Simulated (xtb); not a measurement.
xtb input (GFN2-xTB):

```bash
xtb mol.xyz --gfn 2 --ohess tight --chrg 0 --uhf 1
```
mol.xyz:
```
17

C      2.61217773    -0.02179462    -0.58991761
C      1.11329330     0.28738700    -0.77713258
C      0.31958333    -0.23900782     0.44727456
C     -1.14752232     0.07069047     0.40589416
C     -1.70467324     0.92186560     1.23715512
C     -1.97795983    -0.67037594    -0.62319050
H      2.99517008     0.40532448     0.27074423
H      3.14679696     0.36842114    -1.46773890
H      2.73777216    -1.09853897    -0.55902083
H      1.00073240     1.37457988    -0.77493617
H      0.45540345    -1.35490118     0.56368317
H      0.74617378     0.15429863     1.41460504
H     -2.76706961     1.18192830     1.19126538
H     -1.08540311     1.46033867     2.00986976
H     -2.99501677    -0.44699640    -0.56228907
H     -1.84993791    -1.73866400    -0.48895504
H     -1.65691001    -0.40528495    -1.59436767
```

Output:

```
-----------------------------------------------------------
     |                   =====================                   |
     |                           x T B                           |
     |                   =====================                   |
     |                         S. Grimme                         |
     |          Mulliken Center for Theoretical Chemistry        |
     |                    University of Bonn                     |
      -----------------------------------------------------------

   xtb is free software: you can redistribute it and/or modify it under
   the terms of the GNU Lesser General Public License as published by
   the Free Software Foundation, either version 3 of the License, or
   (at your option) any later version.

   xtb is distributed in the hope that it will be useful,
   but WITHOUT ANY WARRANTY; without even the implied warranty of
   MERCHANTABILITY or FITNESS FOR A PARTICULAR PURPOSE.  See the
   GNU Lesser General Public License for more details.

   Cite this work as:
   * C. Bannwarth, E. Caldeweyher, S. Ehlert, A. Hansen, P. Pracht,
     J. Seibert, S. Spicher, S. Grimme, WIREs Comput. Mol. Sci., 2020, 11,
     e01493. DOI: 10.1002/wcms.1493

   for GFN2-xTB:
   * C. Bannwarth, S. Ehlert and S. Grimme., J. Chem. Theory Comput., 2019,
     15, 1652-1671. DOI: 10.1021/acs.jctc.8b01176
   for GFN1-xTB:
   * S. Grimme, C. Bannwarth, P. Shushkov, J. Chem. Theory Comput., 2017,
     13, 1989-2009. DOI: 10.1021/acs.jctc.7b00118
   for GFN0-xTB:
   * P. Pracht, E. Caldeweyher, S. Ehlert, S. Grimme, ChemRxiv, 2019, preprint.
     DOI: 10.26434/chemrxiv.8326202.v1
   for GFN-FF:
   * S. Spicher and S. Grimme, Angew. Chem. Int. Ed., 2020, 59, 15665-15673.
     DOI: 10.1002/anie.202004239

   for ALPB and GBSA implicit solvation:
   * S. Ehlert, M. Stahn, S. Spicher, S. Grimme, J. Chem. Theory Comput.,
     2021, 17, 4250-4261. DOI: 10.1021/acs.jctc.1c00471

   for ddCOSMO and CPCM-X implicit solvation:
   * M. Stahn, S. Ehlert, S. Grimme, J. Phys. Chem. A,
     2023, XX, XXXX-XXXX. DOI: 10.1021/acs.jpca.3c04382

   for DFT-D4:
   * E. Caldeweyher, C. Bannwarth and S. Grimme, J. Chem. Phys., 2017,
     147, 034112. DOI: 10.1063/1.4993215
   * E. Caldeweyher, S. Ehlert, A. Hansen, H. Neugebauer, S. Spicher,
     C. Bannwarth and S. Grimme, J. Chem. Phys., 2019, 150, 154122.
     DOI: 10.1063/1.5090222
   * E. Caldeweyher, J.-M. Mewes, S. Ehlert and S. Grimme, Phys. Chem. Chem. Phys.
     2020, 22, 8499-8512. DOI: 10.1039/D0CP00502A

   for sTDA-xTB:
   * S. Grimme and C. Bannwarth, J. Chem. Phys., 2016, 145, 054103.
     DOI: 10.1063/1.4959605

   in the mass-spec context:
   * V. Asgeirsson, C. Bauer and S. Grimme, Chem. Sci., 2017, 8, 4879.
[...]
           -------------------------------------------------
          |               Frequency Printout                |
           -------------------------------------------------
 projected vibrational frequencies (cm⁻¹)
eigval :       -0.00    -0.00    -0.00    -0.00     0.00     0.00
Molecule has no symmetry elements
It seems to be the C1 point group
eigval :       46.80    79.66   110.36   136.58   207.10   332.36
eigval :      397.42   437.65   475.40   521.48   700.40   843.08
eigval :      881.98   903.30   936.78   966.69   987.41  1008.94
eigval :     1042.08  1092.80  1175.76  1189.40  1258.53  1266.06
eigval :     1346.91  1394.07  1400.82  1420.17  1459.59  1464.95
eigval :     1479.30  1486.87  1490.29  1714.17  2867.39  2941.15
eigval :     2963.13  2968.34  2997.30  3020.89  3023.98  3040.82
eigval :     3097.08  3100.93  3121.04
 reduced masses (amu)
   1:  9.47   2: 10.43   3: 10.54   4:  9.55   5:  9.57   6:  9.26   7:  8.33   8:  5.64
   9:  3.44  10:  2.12  11:  8.41  12:  8.75  13:  7.31  14:  6.48  15:  5.21  16:  7.62
  17:  1.82  18:  9.46  19:  3.78  20:  4.81  21:  6.46  22:  5.38  23:  3.79  24:  4.59
  25:  4.38  26:  5.16  27:  6.32  28:  5.12  29:  4.68  30:  6.75  31:  6.94  32:  2.96
  33:  3.04  34:  2.60  35:  2.20  36:  1.70  37:  1.60  38:  1.73  39:  1.69  40: 11.28
  41:  1.77  42:  1.72  43:  1.61  44:  1.73  45:  1.83  46:  1.70  47:  1.62  48:  1.67
  49:  1.54  50:  1.81  51:  2.06
 IR intensities (km·mol⁻¹)
   1:  0.10   2:  0.02   3:  0.00   4:  0.08   5:  0.06   6:  0.26   7:  0.42   8:  0.18
   9:  1.07  10:  0.23  11:  2.47  12:  1.21  13:  0.87  14:  0.21  15: 14.02  16: 10.58
  17:  2.82  18:  1.44  19: 29.97  20:  2.45  21:  7.18  22:  0.09  23:  0.63  24:  3.65
  25:  2.94  26:  4.78  27: 10.90  28:  9.79  29:  7.46  30: 13.45  31: 38.82  32:  1.86
  33:  6.49  34:  6.07  35:  0.25  36:  4.63  37:  1.90  38:  3.45  39:  5.13  40: 39.10
  41: 34.63  42: 39.75  43: 37.90  44: 32.37  45: 34.46  46: 28.17  47: 22.73  48: 30.96
  49: 21.04  50: 56.09  51: 53.52
 Raman intensities (Ä⁴*amu⁻¹)
   1:  0.00   2:  0.00   3:  0.00   4:  0.00   5:  0.00   6:  0.00   7:  0.00   8:  0.00
   9:  0.00  10:  0.00  11:  0.00  12:  0.00  13:  0.00  14:  0.00  15:  0.00  16:  0.00
  17:  0.00  18:  0.00  19:  0.00  20:  0.00  21:  0.00  22:  0.00  23:  0.00  24:  0.00
  25:  0.00  26:  0.00  27:  0.00  28:  0.00  29:  0.00  30:  0.00  31:  0.00  32:  0.00
  33:  0.00  34:  0.00  35:  0.00  36:  0.00  37:  0.00  38:  0.00  39:  0.00  40:  0.00
  41:  0.00  42:  0.00  43:  0.00  44:  0.00  45:  0.00  46:  0.00  47:  0.00  48:  0.00
  49:  0.00  50:  0.00  51:  0.00
 output can be read by thermo (or use thermo option).
 writing <g98.out> molden fake output.
 recommended (thermochemical) frequency scaling factor: 1.0
           -------------------------------------------------
          |             Thermodynamic Functions             |
           -------------------------------------------------

c1  symmetry found (for desy threshold:  0.10E+00) used in thermo

          ...................................................
          :                      SETUP                      :
          :.................................................:
          :  # frequencies                          45      :
          :  # imaginary freq.                       0      :
          :  linear?                             false      :
          :  only rotor calc.                    false      :
          :  symmetry                               c1      :
          :  rotational number                       1      :
          :  scaling factor                  1.0000000      :
          :  rotor cutoff                   50.0000000 cm⁻¹ :
          :  imag. cutoff                  -20.0000000 cm⁻¹ :
          :.................................................:

    mode    ω/cm⁻¹     T·S(HO)/kcal·mol⁻¹    T·S(FR)/kcal·mol⁻¹   T·S(vib)
   ------------------------------------------------------------------------
       1     46.80    -1.47536 ( 43.42%)    -1.07561 ( 56.58%)    -1.24916
       2     79.66    -1.16253 ( 86.57%)    -0.91824 ( 13.43%)    -1.12971
       3    110.36    -0.97275 ( 95.96%)    -0.82178 (  4.04%)    -0.96665
       4    136.58    -0.85008 ( 98.24%)    -0.75866 (  1.76%)    -0.84847
       5    207.10    -0.61689 ( 99.66%)    -0.63541 (  0.34%)    -0.61695
   ------------------------------------------------------------------------
Note: The following floating-point exceptions are signalling: IEEE_UNDERFLOW_FLAG IEEE_DENORMAL
normal termination of xtb

   temp. (K)  partition function   enthalpy   heat capacity  entropy
                                   cal/mol     cal/K/mol   cal/K/mol   J/K/mol
 298.15  VIB   288.                 3513.922     22.194     22.147
         ROT  0.172E+06              888.752      2.981     26.933
         INT  0.494E+08             4402.674     25.175     49.080
         TR   0.734E+27             1481.254      4.968     39.150
         TOT                        5883.9280    30.1431    88.2301   369.1546

       T/K    H(0)-H(T)+PV         H(T)/Eh          T*S/Eh         G(T)/Eh
   ------------------------------------------------------------------------
    298.15    0.937664E-02    0.156996E+00    0.419210E-01    0.115075E+00
   ------------------------------------------------------------------------

         :::::::::::::::::::::::::::::::::::::::::::::::::::::
         ::                  THERMODYNAMIC                  ::
         :::::::::::::::::::::::::::::::::::::::::::::::::::::
         :: total free energy         -18.235372245286 Eh   ::
         ::.................................................::
         :: total energy              -18.350446821442 Eh   ::
         :: zero point energy           0.147618895534 Eh   ::
         :: G(RRHO) w/o ZPVE           -0.032544319377 Eh   ::
         :: G(RRHO) contrib.            0.115074576156 Eh   ::
         :::::::::::::::::::::::::::::::::::::::::::::::::::::

optimized geometry written to: xtbopt.xyz

           -------------------------------------------------
          | TOTAL ENERGY              -18.350446821442 Eh   |
          | TOTAL ENTHALPY            -18.193451289764 Eh   |
          | TOTAL FREE ENERGY         -18.235372245286 Eh   |
          | GRADIENT NORM               0.000202657113 Eh/α |
          | HOMO-LUMO GAP               2.771555735192 eV   |
           -------------------------------------------------

------------------------------------------------------------------------
------------------------------------------------------------------------
 total:
 SCF:
 ANC optimizer:
 analytical hessian:
```
